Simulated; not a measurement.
Cartesian coordinates in Å:
```
C 0.785 -0.003 -0.964
Ge -0.632 0.453 0.276
S -0.157 -0.153 2.350
Cl -2.406 -0.583 -0.408
H 1.706 0.502 -0.672
H 0.501 0.305 -1.971
H 0.945 -1.081 -0.955
H -0.991 1.942 0.348
H 0.250 -1.383 1.996
```

Charge 0, multiplicity 1.

**Question.** List the PBE/def2-TZVPP orbital energies in eV. (Estimate.)

**Answer.** The program gave: Occupied: -10805.50, -2738.60, -2395.95, -1338.79, -1192.23, -1192.21, -1192.18, -269.35, -249.16, -208.91, -189.87, -189.69, -189.68, -163.41, -155.06, -154.98, -154.82, -114.92, -114.85, -114.77, -30.74, -30.70, -30.63, -30.60, -30.59, -20.10, -18.37, -17.63, -13.22, -10.68, -10.55, -10.17, -9.02, -8.84, -8.37, -7.36, -7.26, -6.38. Lowest empty: -1.22, -0.46, -0.20, 0.18, 0.57, 1.75, 1.94, 2.20.
